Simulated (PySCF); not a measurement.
Order these species by their calculated properties.

Species are written as SMILES; each is one conformer at its optimised geometry, gas phase, non-relativistic unless stated. Electronic properties by PySCF.

Dipoles, sizes and rotational constants follow the conformer. The torsions of the flexible species, by atom-mapped SMILES:
- `[CH:1]#[C:2][CH2:3][C@@H:4]([CH3:5])[CH:6]=[C:7]([F:8])[F:9]`: C2–C3–C4–C5 -60°, C3–C4–C6–C7 116°
- `[CH3:1][C:2](=[O:3])[C:4](=[O:5])[CH2:6][O:7][SiH3:8]`: C1–C2–C4–O5 0°, C2–C4–C6–O7 180°, C4–C6–O7–Si8 180°
- `[CH2:1]=[CH:2][CH2:3][C:4](=[CH2:5])[CH:6]=[C:7]([F:8])[F:9]`: C1–C2–C3–C4 -126°, C2–C3–C4–C5 -100°, C3–C4–C6–C7 7°
- `[CH:1]#[C:2][CH2:3][C:4](=[CH2:5])[CH2:6][CH:7]([F:8])[F:9]`: C2–C3–C4–C5 -88°, C3–C4–C6–C7 -60°, C4–C6–C7–F8 -161°
- `[CH3:1][O:2][C:3](=[O:4])[C@H:5]1[O:6][CH2:7][SiH2:8]1`: C1–O2–C3–O4 -3°, O2–C3–C5–O6 -32°
- `[F:1][CH:2]([F:3])[O:4][CH:5]=[S:6]`: F1–C2–O4–C5 -142°, C2–O4–C5–S6 0°
- `[SiH3:1][CH2:2][CH2:3][O:4][SiH3:5]`: Si1–C2–C3–O4 37°, C2–C3–O4–Si5 168°

The conformers of `C[Si@H]1OCCC(=O)O1` aren't listed.

Question: Rank by lowest triplet excitation (Tamm–Dancoff), lowest first (TDA CAM-B3LYP/def2-SVPD at GFN2-xTB geometries).
A. `C[Si@H]1OCCC(=O)O1`
B. `C#CCC(=C)CC(F)F`
C. `C=CCC(=C)C=C(F)F`
D. `CC(=O)C(=O)CO[SiH3]`
E. `C#CC[C@@H](C)C=C(F)F`

Answer: D (2.33 eV), C (3.33 eV), B (4.34 eV), E (4.68 eV), A (5.11 eV).

Give the two extremes of that set in kJ/mol.

`CC(=O)C(=O)CO[SiH3]`: 225 kJ/mol; `C[Si@H]1OCCC(=O)O1`: 493 kJ/mol.

Question: Rank by HOMO–LUMO gap, highest first (CAM-B3LYP/def2-SVPD at GFN2-xTB geometries).
A. `C#CC[C@@H](C)C=C(F)F`
B. `COC(=O)[C@H]1OC[SiH2]1`
C. `[SiH3]OCC(C(C)=O)=O`
D. `C=C(CC=C)C=C(F)F`

Answer: A (9.91 eV), B (9.15 eV), D (8.29 eV), C (7.36 eV).

By how much do the two ends of that ranking differ?

By 2.55 eV, between `C#CC[C@@H](C)C=C(F)F` and `CC(=O)C(=O)CO[SiH3]`.

Question: Rank by dipole moment, highest first (CAM-B3LYP/def2-SVPD at GFN2-xTB geometries).
A. `COC(=O)[C@H]1OC[SiH2]1`
B. `C#CCC(=C)CC(F)F`
C. `O=C(C(C)=O)CO[SiH3]`
D. `C=CCC(=C)C=C(F)F`

Answer: A (3.02 D), B (2.33 D), D (1.47 D), C (0.77 D).

Give the two extremes of that set in atomic units.

`CC(=O)C(=O)CO[SiH3]`: 0.30 au; `COC(=O)[C@H]1OC[SiH2]1`: 1.19 au.

Question: Rank by lowest singlet excitation, lowest first (TDDFT CAM-B3LYP/def2-SVPD at GFN2-xTB geometries).
A. `C#CC[C@@H](C)C=C(F)F`
B. `C[Si@H]1OCCC(=O)O1`
C. `C=CCC(=C)C=C(F)F`
D. `C#CCC(=C)CC(F)F`
E. `O(CC(C(=O)C)=O)[SiH3]`

Answer: E (2.87 eV), B (5.66 eV), C (5.90 eV), D (6.42 eV), A (6.64 eV).

By how much do the two ends of that ranking differ?

By 3.77 eV, between `C#CC[C@@H](C)C=C(F)F` and `CC(=O)C(=O)CO[SiH3]`.

Question: Rank by electronic spatial extent ⟨r²⟩ about the centre of nuclear charge, highest first (CAM-B3LYP/def2-SVPD at GFN2-xTB geometries).
A. `CC(=O)C(=O)CO[SiH3]`
B. `COC(=O)[C@H]1OC[SiH2]1`
C. `C#CCC(=C)CC(F)F`
D. `C#CC[C@@H](C)C=C(F)F`
E. `C=CCC(=C)C=C(F)F`

Answer: A (1686 bohr²), D (1467 bohr²), E (1305 bohr²), C (1262 bohr²), B (1165 bohr²).

By how much do the two ends of that ranking differ?

By 521 bohr², between `CC(=O)C(=O)CO[SiH3]` and `COC(=O)[C@H]1OC[SiH2]1`.

Question: Rank by smallest rotational constant, highest first (GFN2-xTB).
A. `C#CCC(=C)CC(F)F`
B. `C=CCC(=C)C=C(F)F`
C. `C#CC[C@@H](C)C=C(F)F`
D. `O=C([C@H]1OC[SiH2]1)OC`
E. `FC(F)OC=S`
F. `[SiH3]CCO[SiH3]`
G. `CC(=O)C(=O)CO[SiH3]`

Answer: E (1.545 GHz), F (1.267 GHz), D (1.132 GHz), A (0.927 GHz), B (0.871 GHz), C (0.774 GHz), G (0.651 GHz).

By how much do the two ends of that ranking differ?

By 0.894 GHz, between `FC(F)OC=S` and `CC(=O)C(=O)CO[SiH3]`.

Timing: 8 timed runs behind this (inputs of 8 to 17 atoms) took 24 s to 2.3 min of wall time each (median 2.1 min), on one thread of Arm Neoverse N1. The hosts were shared with other jobs, which can slow a run.
